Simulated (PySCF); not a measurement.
# Bond length, frequency and bond energy of HgAt by level of theory

State: ²Σ⁺ (doublet), unpaired electrons σ ↑. Set-up: Hg def2-SVP with ECP60, At def2-SVP with ECP60; scalar-relativistic core potentials (PySCF 2.14). De refers to Hg + At in their high-spin ground configurations, without counterpoise correction. The functionals are run spin-unrestricted. A positive dipole means Hg(−)At(+). Levels whose curve was spin-contaminated or gave no clean fit are not listed.

| Level | Re (Å) | ωe (cm⁻¹) | De (eV) | μ (D) | CPU s a point (SCF and correlation, without the integrals) |
| --- | --- | --- | --- | --- | --- |
| UHF | 3.011 | 64.7 | 0.035 | -2.53 | 0.25 |
| UHF-MP2 | 3.068 | 50.1 | 0.164 | n/a | 0.46 |
| PBE | 2.977 | 85.8 | 0.495 | -1.84 | 0.71 |
| r²SCAN | 2.939 | 90.1 | 0.52 | -1.95 | 0.9 |
| PBE0 | 2.940 | 90.2 | 0.458 | -2.07 | 1.3 |
| r²SCAN0 | 2.917 | 92.3 | 0.469 | -2.08 | 1 |
| HSE06 | 2.950 | 89.6 | 0.481 | -2.05 | 1.3 |
| BHandHLYP | 2.990 | 79.0 | 0.292 | -2.13 | 0.66 |
| B2PLYP | 3.000 | 78.1 | 0.294 | -2.12 | 0.82 |

Problem. What does the step from GGA to meta-GGA do here, going from PBE to r²SCAN?

Solution. r²SCAN less PBE: -3.8 pm in Re, +5.0 % in ωe, +0.03 eV in De. 

Problem. What does second-order correlation do here, going from UHF to UHF-MP2?

Solution. UHF-MP2 less UHF: +5.7 pm in Re, -22.6 % in ωe, +0.13 eV in De. Correlation nearly always deepens the well. The bond lengthens, as in strong covalent bonds, where excitations into antibonding orbitals dominate.

Correlated steps freeze 4 core orbitals. Correlated levels converge slowly with the basis: in double zeta they bind strong bonds too weakly, by up to about 1 eV, and carry superposition errors of some tenths. These are scalar-relativistic numbers at best; spin–orbit coupling would shift them, the dissociation energy most. B2PLYP dipoles, levels and charges come from its SCF part alone. The state is the lowest determinant that a PBE0 search found; another state may lie lower at other levels.

The whole job (state search and all levels along the bond) took about 2.5 min on 1 thread of Intel Xeon 6975P-C (shared host), peak memory 0.88 GiB.
